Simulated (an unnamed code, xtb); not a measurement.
PBE against PBE0 for Ge(Me)4 (SMILES [CH3][Ge]([CH3])([CH3])[CH3]), multiplicity 1. Each level is taken at its own relaxed geometries (xtb for GFN2-xTB; the unnamed code for the rest; where no basis is named, def2-TZVP; DFT functionals carry a dispersion term only where D3 is named).

The structure compared is the lowest at PBE0 among those that both levels reach and that pass the checks made (modes over 15 cm⁻¹, clear bonding, no singlet with degenerate open orbitals and, where defined, T1 under 0.022 for singlets or 0.03 for open shells and <S²> within 0.1 of the pure value). Its geometry at PBE:

```xyz
17

C     -0.1975    -1.0245    -1.6786
Ge     0.0001     0.0001    -0.0001
C     -0.0869     1.9348    -0.3949
C     -1.4580    -0.4848     1.2430
C      1.7424    -0.4254     0.8306
H     -1.1615    -0.8018    -2.1567
H     -0.1519    -2.1044    -1.4805
H      0.6049    -0.7691    -2.3846
H      0.0222     2.5231     0.5267
H     -1.0500     2.1924    -0.8568
H      0.7161     2.2250    -1.0866
H     -2.4369    -0.2577     0.7985
H     -1.4259    -1.5579     1.4773
H     -1.3674     0.0764     2.1834
H      1.8109    -1.4983     1.0575
H      2.5678    -0.1622     0.1546
H      1.8716     0.1344     1.7673
```
Charge 0, spin multiplicity 1.

| quantity | GFN2-xTB | PBE | PBE0 |
|---|---|---|---|
| C[C](C)(C)[GeH3] (C3v) above [CH3][Ge]([CH3])([CH3])[CH3] (Td) (kcal/mol) | -9.3 | 24.0 | … |
| mean C–Ge bond (Å) | 1.987 | 1.976 | … |
| mean C–H bond (Å) | 1.086 | 1.099 | … |
| highest mode (cm⁻¹) | 3029 | 3062 | … |
| harmonic zero-point energy (kcal/mol) | 90.08 | 89.03 | … |

Estimate the withheld PBE0 values from the levels shown.


- C[C](C)(C)[GeH3] (C3v) above [CH3][Ge]([CH3])([CH3])[CH3] (Td) (kcal/mol), PBE0: 24.0
- mean C–Ge bond (Å), PBE0: 1.961
- mean C–H bond (Å), PBE0: 1.092
- highest mode (cm⁻¹), PBE0: 3142
- harmonic zero-point energy (kcal/mol), PBE0: 91.60

PBE − PBE0: C[C](C)(C)[GeH3] (C3v) above [CH3][Ge]([CH3])([CH3])[CH3] (Td) (kcal/mol) 0.0; mean C–Ge bond (Å) +0.016; mean C–H bond (Å) +0.007; highest mode (cm⁻¹) -80; harmonic zero-point energy (kcal/mol) -2.57.

Energy differences are electronic, without zero-point terms. The ab initio and DFT runs are restricted. Only some starts were tried; other isomers or loose complexes may lie lower. Modes are matched by rank, not by symmetry. 

PBE0 is itself an approximate functional, so these are differences between two approximations. Differences are taken before rounding.
The multiplicity was held at 1; other spin states were not compared, and one may lie lower.
Bonds are judged by distance (1.2 times the sum of covalent radii, 1.32 for bridging hydrogen, 1.5 where pieces are held stiffly; atoms across a flat four-ring of two O, N, S or halogen bridges, and doubly bridged s-block atoms, are not joined).
